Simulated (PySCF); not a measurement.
A survey of ²⁹Si NMR shifts

PySCF calculation with GIAO PBE0/pcSseg-1 shieldings and geometry: GFN2-xTB; fast rotation and ring inversion assumed for equivalent nuclei, no solvent, relativity neglected, a single conformation.

Shieldings were converted by a linear fit to measured shifts: ²⁹Si (scatter 8.9 ppm rms, 25.8 ppm with the 6 outliers that the fit left out vs TMS, solution or neat liquid). A few per cent of atoms miss by over 2 rms, more outside the fitted compound classes.

**Question.** Give the ²⁹Si shifts of `C#C[Si](O)(O)O[SiH2]N=C`, `C[C@@H](CC(C)(C)F)[SiH2]Cl`.

**Answer.** 
| compound | environment | δ (ppm) |
| --- | --- | --- |
| [CH:1]#[C:2][Si:3]([OH:4])([OH:5])[O:6][SiH2:7][N:8]=[CH2:9] | Si7: silicon bonded to N, O, 2 H | -41.7 |
| [CH:1]#[C:2][Si:3]([OH:4])([OH:5])[O:6][SiH2:7][N:8]=[CH2:9] | Si3: silicon bonded to C, 3 O | -74.5 |
| C[C@@H](CC(C)(C)F)[SiH2]Cl | silicon bonded to C, Cl, 2 H | -18.1 |

**Question.** Match the shifts -16.0, -30.3, -52.6, -62.5 ppm to `CC[C@@H](F)C[C@@H](C)[SiH2]Cl`, `C[C@@H]([SiH3])[C@](C)(CF)CCl`, `C=Cc1cc(S[SiH2]C)n[nH]1`, `CC[C@@](C)([SiH3])[C@](C)(F)Cl`.

**Answer.** -16.0: CC[C@@H](F)C[C@@H](C)[SiH2]Cl (silicon bonded to C, Cl, 2 H); -30.3: C=Cc1cc(S[SiH2]C)n[nH]1 (silicon bonded to C, S, 2 H); -52.6: CC[C@@](C)([SiH3])[C@](C)(F)Cl (silicon bonded to C, 3 H); -62.5: C[C@@H]([SiH3])[C@](C)(CF)CCl (silicon bonded to C, 3 H).

Timing: 6 timed runs behind this (PBE0/pcSseg-1 NMR shielding; inputs of 16 to 23 atoms) took 70 s to 2.1 min of wall time each (median 1.7 min), on one thread of various Arm Neoverse and Intel Xeon processors. The hosts were shared with other jobs, which can slow a run.
